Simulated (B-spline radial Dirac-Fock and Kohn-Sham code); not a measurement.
# The free darmstadtium atom: differential elastic cross section for electrons at 74.4 keV

Method: relativistic (Dirac) partial waves in the static field of the Dirac-Fock atom with Furness-McCarthy exchange, without polarisation or absorption potentials. Computed with a radial finite-basis atomic code.

Input of the calculation (task.json; shells as n, l, electrons):

```json
{"items": [{
  "Z": 110,
  "q": 0,
  "cfg": [[1, 0, 2], [2, 0, 2], [2, 1, 6], [3, 0, 2], [3, 1, 6], [3, 2, 10], [4, 0, 2], [4, 1, 6], [4, 2, 10], [4, 3, 14], [5, 0, 2], [5, 1, 6], [5, 2, 10], [5, 3, 14], [6, 0, 2], [6, 1, 6], [6, 2, 9], [7, 0, 1]],
  "A": 282,
  "rrms": 6.0522,
  "do": "elastic",
  "energies": [[74400.0, 0]],
  "theta": [0, 0.5, 1, 2, 4, 8, 12, 16, 24, 32, 45, 60, 75, 90, 105, 120, 135, 150, 165, 180]
}]}
```

Launch: `python xray2_run.py task.json out`

```
θ (°)  dσ/dΩ (a₀²/sr)  Sherman function
    0             657             0.000
  0.5             492             0.000
    1             259             0.000
    2            67.8             0.000
    4            10.0             0.000
    8            1.18             0.001
   12           0.323             0.000
   16           0.130            -0.004
   24          0.0351            -0.013
   32          0.0128            -0.001
   45         0.00371             0.100
   60         0.00141             0.227
   75        0.000811             0.089
   90        0.000609            -0.256
  105        0.000533            -0.554
  120        0.000509            -0.672
  135        0.000508            -0.619
  150        0.000517            -0.457
  165        0.000525            -0.239
  180        0.000529             0.000
```

The total elastic cross section is 1.32 a₀², the first transport cross section 0.0139 a₀² and the second, weighted with (3/2) sin²θ, 0.0268 a₀². The mean deflection is ⟨1 − cos θ⟩ = 0.0106, and 0.25 % of the collisions scatter beyond 90°.

On this grid of angles the cross section has a minimum near 135°.
